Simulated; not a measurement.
C₁₂H₄₂O₂₀Sn₁₂³⁺ (started as a model of: [(RSn)12O14(OH)6]2+, R = Me). The state is a doublet with charge 3. Geometry PBE-D4/def2-SVP, that of the charge +2 singlet; atoms count from 1.

```xyz
86

Sn   -1.486   -2.133    2.335
Sn   -1.445    1.226    2.945
Sn    1.441   -0.573    3.135
Sn   -1.541    2.897    0.032
Sn    3.249   -0.090    0.346
Sn   -1.603   -2.665   -0.977
Sn    1.541   -2.872   -0.036
Sn   -3.249    0.109   -0.342
Sn    1.603    2.686    0.992
Sn    1.482    2.159   -2.325
Sn    1.449   -1.199   -2.945
Sn   -1.441    0.606   -3.128
O    -0.359   -0.354    2.016
O    -0.388   -3.072    0.735
O    -2.659   -1.662    0.590
O    -2.629    1.426    1.154
O    -0.332    2.638    1.773
O     2.301   -1.646    1.469
O     2.327    0.979    1.944
O    -2.298    1.654   -1.461
O     0.395    3.085   -0.723
O     2.626   -1.403   -1.151
O     2.662    1.684   -0.584
O     0.325   -2.621   -1.777
O    -2.330   -0.969   -1.948
O     0.359    0.374   -2.011
O    -2.472   -0.605    3.522
O     0.199   -2.266    3.698
O     0.321    0.962    4.203
O     2.472    0.629   -3.517
O    -0.284    2.396   -3.587
O    -0.233   -0.803   -4.260
C    -2.587   -3.839    3.042
C    -2.516    2.576    4.230
C     3.010   -0.865    4.575
C    -2.547    4.784    0.035
C     5.376   -0.154    0.566
C    -2.646   -4.417   -1.623
C     2.547   -4.760   -0.056
C    -5.375    0.168   -0.565
C     2.645    4.433    1.650
C     2.590    3.852   -3.050
C     2.513   -2.567   -4.217
C    -3.010    0.876   -4.572
H    -3.404   -0.650    3.809
H     0.532   -3.097    4.086
H     0.234    0.923    5.175
H     3.404    0.670   -3.805
H    -0.191    2.697   -4.511
H    -0.582   -1.433   -4.919
H    -2.665   -3.789    4.143
H    -3.593   -3.818    2.582
H    -2.048   -4.754    2.734
H    -1.901    3.485    4.363
H    -3.475    2.829    3.743
H    -2.700    2.089    5.206
H     3.649   -1.698    4.227
H     3.596    0.070    4.636
H     2.569   -1.108    5.559
H    -1.954    5.497    0.636
H    -2.631    5.135   -1.010
H    -3.550    4.643    0.478
H     5.764   -1.014   -0.009
H     5.796    0.792    0.179
H     5.613   -0.268    1.640
H    -3.689   -4.142   -1.860
H    -2.137   -4.818   -2.519
H    -2.618   -5.160   -0.804
H     1.942   -5.476   -0.640
H     3.539   -4.620   -0.525
H     2.663   -5.111    0.986
H    -5.768    1.011    0.031
H    -5.611    0.310   -1.636
H    -5.793   -0.790   -0.204
H     3.715    4.183    1.771
H     2.514    5.223    0.888
H     2.210    4.752    2.614
H     2.711    3.774   -4.146
H     2.027    4.766   -2.789
H     3.579    3.855   -2.556
H     1.906   -3.484   -4.332
H     2.682   -2.090   -5.200
H     3.478   -2.810   -3.736
H    -3.582    1.779   -4.290
H    -2.571    0.998   -5.579
H    -3.663   -0.016   -4.546
```

In the def2 sets Sn takes a core potential; there is no spin–orbit coupling. Single mean-field runs in def2-SVP are fitted with def2-universal-jkfit.

**Question.** Estimate the Mulliken populations of the heavy atoms from the PBE0/def2-SVP orbitals of the program.

**Answer.** 
| atom | charge (e) | spin (α − β) |
| --- | --- | --- |
| Sn1 | 1.23 | -0.01 |
| Sn2 | 1.22 | 0.00 |
| Sn3 | 1.22 | 0.00 |
| Sn4 | 1.18 | -0.01 |
| Sn5 | 1.17 | -0.01 |
| Sn6 | 1.17 | -0.01 |
| Sn7 | 1.17 | -0.01 |
| Sn8 | 1.17 | -0.01 |
| Sn9 | 1.18 | -0.01 |
| Sn10 | 1.22 | -0.01 |
| Sn11 | 1.23 | 0.00 |
| Sn12 | 1.22 | 0.00 |
| O13 | -0.77 | 0.02 |
| O14 | -0.74 | 0.04 |
| O15 | -0.75 | 0.03 |
| O16 | -0.75 | 0.01 |
| O17 | -0.74 | 0.05 |
| O18 | -0.75 | 0.00 |
| O19 | -0.75 | 0.04 |
| O20 | -0.75 | 0.01 |
| O21 | -0.74 | 0.05 |
| O22 | -0.75 | 0.01 |
| O23 | -0.75 | 0.04 |
| O24 | -0.74 | 0.04 |
| O25 | -0.75 | 0.03 |
| O26 | -0.77 | 0.01 |
| O27 | -0.53 | 0.06 |
| O28 | -0.53 | 0.04 |
| O29 | -0.54 | 0.01 |
| O30 | -0.53 | 0.06 |
| O31 | -0.52 | 0.04 |
| O32 | -0.55 | 0.00 |
| C33 | -0.32 | 0.15 |
| C34 | -0.33 | 0.08 |
| C35 | -0.34 | 0.03 |
| C36 | -0.33 | 0.00 |
| C37 | -0.33 | 0.00 |
| C38 | -0.33 | 0.00 |
| C39 | -0.33 | 0.00 |
| C40 | -0.33 | 0.00 |
| C41 | -0.33 | 0.00 |
| C42 | -0.32 | 0.16 |
| C43 | -0.33 | 0.07 |
| C44 | -0.34 | 0.02 |
Mulliken values depend strongly on the basis.

**Question.** Where does the spin sit?

**Answer.** Summed by element: Sn -0.07, O 0.59, C 0.50, H -0.02, of 1 unpaired in all. Largest on single atoms: C42 0.16, C33 0.15, C34 0.08.

**Question.** And the Mayer bond orders between heavy atoms (over 0.3, the first 40 of 66)?

**Answer.** Sn1–O13 0.53 (2.13 Å); Sn1–O14 0.53 (2.16 Å); Sn1–O15 0.54 (2.15 Å); Sn1–O27 0.52 (2.17 Å); Sn1–O28 0.53 (2.17 Å); Sn1–C33 0.87 (2.15 Å); Sn2–O13 0.52 (2.13 Å); Sn2–O16 0.54 (2.16 Å); Sn2–O17 0.53 (2.15 Å); Sn2–O27 0.49 (2.18 Å); Sn2–O29 0.53 (2.18 Å); Sn2–C34 0.91 (2.15 Å); Sn3–O13 0.52 (2.13 Å); Sn3–O18 0.52 (2.16 Å); Sn3–O19 0.52 (2.15 Å); Sn3–O28 0.49 (2.17 Å); Sn3–O29 0.52 (2.18 Å); Sn3–C35 0.95 (2.15 Å); Sn4–O16 0.57 (2.15 Å); Sn4–O17 0.57 (2.14 Å); Sn4–O20 0.65 (2.08 Å); Sn4–O21 0.62 (2.09 Å); Sn4–C36 1.00 (2.14 Å); Sn5–O18 0.58 (2.14 Å); Sn5–O19 0.58 (2.13 Å); Sn5–O22 0.64 (2.09 Å); Sn5–O23 0.63 (2.09 Å); Sn5–C37 1.00 (2.14 Å); Sn6–O14 0.57 (2.14 Å); Sn6–O15 0.57 (2.14 Å); Sn6–O24 0.64 (2.09 Å); Sn6–O25 0.65 (2.08 Å); Sn6–C38 1.00 (2.14 Å); Sn7–O14 0.63 (2.09 Å); Sn7–O18 0.66 (2.08 Å); Sn7–O22 0.57 (2.14 Å); Sn7–O24 0.58 (2.14 Å); Sn7–C39 1.00 (2.14 Å); Sn8–O15 0.62 (2.09 Å); Sn8–O16 0.64 (2.09 Å).
